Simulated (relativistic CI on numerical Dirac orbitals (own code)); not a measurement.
**Ac LXXXIV: what numerical and physical settings do to a radial Dirac CI calculation**

Reference input:

```
atom Ac  Z=89  charge=83  electrons=6
nucleus A=227  rms_radius_fm=5.6697
hamiltonian dirac-coulomb  breit=on  qed=on  c_scale=1
orbitals kli  potential=per-configuration
slater_scale 1
correlation none
mixing on
grid step=0.0125 r_max=2
scf mixing=0.4 start=green max_iterations=150 tolerance=2e-08 node_fill=0.05
configurations
  [He] 2s2 2p2
  [He] 2s 2p3
end
```

Computed lowest total energy -13226.39940 Ha, first excitation 27340243.0 cm⁻¹, 14 SCF steps. Runs with settings changed; * marks those that are bad on purpose:

```csv
Changed,Outcome,Lowest level,ΔE (Ha),First excitation (cm⁻¹),SCF steps,Message
"QED terms off, start potential previous",converged,2s2.2p2 3P_0,-20.9,27333190.4,14,
QED terms off,converged,2s2.2p2 3P_0,-20.9,27333190.4,14,
node fill of the KLI weights 0,converged,2s2.2p2 3P_0,0.0063,27339746.1,14,
nuclear radius 5669.7423 fm *,converged,2s.2p3 5S°_2,9990,305487.4,14,
configuration list: no such shell *,refused,,,,0,configuration [He] 2s 2d3: l must be smaller than n
```
